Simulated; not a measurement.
Values are calculated unless marked as measured or tabulated.
Neutral moscovium, configuration [Rn] 5f14 6d10 7s2 7p3 (a chosen configuration; the ground configuration is not known).

Code: a radial shooting solver on a logarithmic mesh with Libxc functionals. Model: scalar-relativistic Kohn-Sham, revPBE, spin-polarised, spherical densities, finite nucleus; open shells are filled with parallel spins first (spin-orbit coupling, left out, can overturn this in heavy ions); Fermi nuclear charge, rms radius 6.1 fm (estimated from 0.836 A^(1/3) + 0.57 fm).

Energy parts (eV):
| part | energy |
|---|---|
| total | -1372205.80 |
| kinetic | 1862217.68 |
| electron-nucleus | -3697968.63 |
| Hartree | 483130.50 |
| exchange-correlation | -19585.35 |

Orbitals (lengths in bohr, moments of r in powers of bohr; <r^-3> diverges for s and p1/2; r(max) is where P^2 peaks):
orbital  occ.  eigenvalue (eV)  <r^-3>       <r>    r(max)      <r^2>
1s up       1        -206856.9       -  0.009299  0.004877  0.0001275
1s down     1        -206856.9       -  0.009299  0.004877  0.0001275
2s up       1        -42695.60       -   0.03910   0.03246   0.001846
2s down     1        -42695.60       -   0.03910   0.03246   0.001846
2p up       3        -31418.32  132400   0.04012   0.03070   0.001989
2p down     3        -31418.31  132400   0.04012   0.03070   0.001989
3s up       1        -11523.88       -    0.1025   0.09458    0.01210
3s down     1        -11523.87       -    0.1025   0.09458    0.01210
3p up       3        -8527.496   35270    0.1131    0.1042    0.01490
3p down     3        -8527.484   35270    0.1131    0.1042    0.01490
3d up       5        -6811.395    2963    0.1048   0.08664    0.01282
3d down     5        -6811.386    2963    0.1048   0.08664    0.01282
4s up       1        -3341.348       -    0.2185    0.2100    0.05397
4s down     1        -3341.332       -    0.2185    0.2100    0.05397
4p up       3        -2373.216   10360    0.2478    0.2376    0.06974
4p down     3        -2373.200   10360    0.2478    0.2376    0.06974
4d up       5        -1721.161   824.2    0.2562    0.2407    0.07538
4d down     5        -1721.145   824.2    0.2562    0.2407    0.07538
4f up       7        -1129.802   193.4    0.2425    0.2023    0.06765
4f down     7        -1129.787   193.4    0.2425    0.2023    0.06764
5s up       1        -893.8440       -    0.4293    0.4171     0.2061
5s down     1        -893.8143       -    0.4293    0.4171     0.2061
5p up       3        -569.5602    3020    0.5004    0.4819     0.2809
5p down     3        -569.5338    3020    0.5004    0.4819     0.2809
5d up       5        -329.5470   214.4    0.5623    0.5290     0.3576
5d down     5        -329.5125   214.4    0.5622    0.5290     0.3576
6s up       1        -176.1475       -    0.8616    0.8169     0.8261
6s down     1        -176.0683       -    0.8617    0.8169     0.8263
5f up       7        -111.6854   38.17    0.6557    0.5767     0.4972
5f down     7        -111.6371   38.17    0.6557    0.5767     0.4972
6p up       3         -85.5993   649.3     1.077    0.9941      1.297
6p down     3         -85.5461   649.3     1.077    0.9944      1.295
6d up       5         -21.6050   29.39     1.478     1.254      2.503
6d down     5         -21.2754   30.05     1.460     1.251      2.431
7s up       1         -18.7006       -     2.072     1.817      4.824
7s down     1         -17.5581       -     2.036     1.794      4.658
7p up       3          -4.7525   52.37     3.234     2.665      12.00
7p down     0          -3.0001   52.41     3.297     2.641      12.59

The highest occupied level is 7p up at -4.752 eV. Summed over all electrons, <r^2> = 94.70 bohr^2, which gives a Langevin (diamagnetic) susceptibility term of -75 x 10^-6 cm^3/mol. The density falls to 0.001 e/bohr^3 at r = 4.88 bohr. Spin moment in Bohr magnetons: 3.

Time and hardware: the run behind this took 0.44 s on one thread (processor not recorded).
